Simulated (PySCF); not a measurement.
Species: C5H8NP.
Numbering: `[CH3:1]/[CH:2]=[CH:3]/[PH:4][CH2:5][C:6]#[N:7]` (hydrogens: H8, H9, H10 on C1; H11 on C2; H12 on C3; H13 on P4; H14, H15 on C5)

Method: PBE0-D3(BJ)/def2-SVP geometry optimisation, gas phase in PySCF 2.14.0; density fitting, grid level 1; the optimiser is geomeTRIC in internal coordinates, started from a GFN2-xTB structure with every atom displaced at random (about 0.01 Å).

Step 0: E = -16073.5775 eV
```
atom  x, y, z in Å  |  force x, y, z in eV/Å
C1      2.5407    0.7275   -0.1500   -1.897   1.453  -0.415
C2      1.2942    0.2412   -0.8384    0.852  -0.018   0.877
C3      0.4109   -0.6055   -0.3102    0.726  -0.124   0.773
P4     -1.0191   -1.1338   -1.2085   -1.189   0.253  -0.433
C5     -2.3248   -0.4897    0.0256    0.261   0.028  -0.086
C6     -2.3338    0.9530   -0.0286   -0.169  -2.519   0.258
N7     -2.2936    2.0880   -0.0877    0.089   2.823  -0.161
H8      2.6283    0.3481    0.8437    0.129  -0.544   1.039
H9      2.4813    1.8454   -0.0709    0.185  -0.568  -0.097
H10     3.4040    0.4862   -0.7202    1.205  -0.287  -0.738
H11     1.1237    0.6111   -1.8318   -0.127   0.298  -0.849
H12     0.5806   -0.9864    0.7098    0.005   0.057  -0.085
H13    -1.1162   -2.4196   -0.6653    0.061  -0.734   0.093
H14    -3.3244   -0.8666   -0.2297   -0.030  -0.145  -0.059
H15    -2.0672   -0.8161    1.0493   -0.102   0.026  -0.116
```

Question: Estimate the geometry and energy of step 1. (The exact step hangs on the optimiser's Hessian estimate; all steps are aligned on step 0, rigid shifts and turns removed.)

Answer: E = -16073.7392 eV, largest force 0.466 eV/Å
```
atom  x, y, z in Å  |  force x, y, z in eV/Å
C1      2.5193    0.7805   -0.1629    0.389  -0.253   0.035
C2      1.3071    0.2122   -0.8038   -0.082   0.177  -0.243
C3      0.4784   -0.6906   -0.2671   -0.210  -0.082  -0.087
P4     -1.0265   -1.1841   -1.1728    0.037  -0.095   0.165
C5     -2.3347   -0.4559   -0.0049    0.034  -0.163   0.061
C6     -2.3182    0.9915   -0.0130    0.037   0.157  -0.071
N7     -2.2673    2.1491   -0.0290   -0.003  -0.114   0.001
H8      2.6850    0.3687    0.8488   -0.015   0.087  -0.161
H9      2.4435    1.8753   -0.0926   -0.018   0.083   0.024
H10     3.4191    0.5682   -0.7814   -0.224   0.070   0.181
H11     1.0702    0.5969   -1.8101    0.030  -0.069   0.115
H12     0.6734   -1.0894    0.7343    0.032  -0.022   0.087
H13    -1.1564   -2.5180   -0.6441   -0.005   0.214  -0.072
H14    -3.3200   -0.8145   -0.3439   -0.009   0.009  -0.003
H15    -2.1882   -0.8075    1.0296    0.007   0.000  -0.032
```

The energy changes by -0.1617 eV. The first-order estimate −F·Δx gives -0.3909 eV and the mean of the old and new forces, exact on a quadratic surface, -0.1629 eV. The step makes an angle of 78° with the force vector and moves no atom by more than 0.141 Å.

The cost below is that of the whole optimisation. On Arm Neoverse V2, one thread, shared host, this took 55 s of wall time and 0.55 GiB of memory at its peak.
